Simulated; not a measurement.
Charge is removed step by step from the 6p (averaged over the sub-levels emptied) level of the berkelium ion Bk3+, starting from [Rn] 5f8. Calculated with a radial shooting solver on a logarithmic mesh with Libxc functionals: Dirac Kohn-Sham, BLYP, spin-unpolarised, spherical densities, finite nucleus; open shells are shared between the two j in proportion to 2j + 1; Fermi nuclear charge, rms radius 5.82 fm (estimated from 0.836 A^(1/3) + 0.57 fm).

| removed (e) | E - E(0) (eV) | eigenvalue (eV) | E minus straight line (eV) |
|---|---|---|---|
| 0 | 0.000 | -51.575 | 0.000 |
| 0.125 | 6.545 | -53.150 | -0.699 |
| 0.25 | 13.288 | -54.734 | -1.201 |
| 0.375 | 20.229 | -56.328 | -1.505 |
| 0.5 | 27.370 | -57.932 | -1.608 |
| 0.625 | 34.712 | -59.545 | -1.510 |
| 0.75 | 42.257 | -61.167 | -1.211 |
| 0.875 | 50.005 | -62.798 | -0.708 |
| 1 | 57.957 | -64.437 | 0.000 |

Removing the whole electron costs 57.957 eV by Delta-SCF, against 51.575 eV from minus the eigenvalue at the starting occupation. Slater's transition state (half an electron removed) gives 57.932 eV. Integrating minus the eigenvalue over the occupation (Janak's theorem) gives 57.957 eV. The mean slope of the eigenvalue, de/dn, is 12.9 eV per electron.

Run times: 9 timed runs behind this took 0.16 to 0.18 s of wall time each (median 0.16 s), on one thread (processor not recorded).
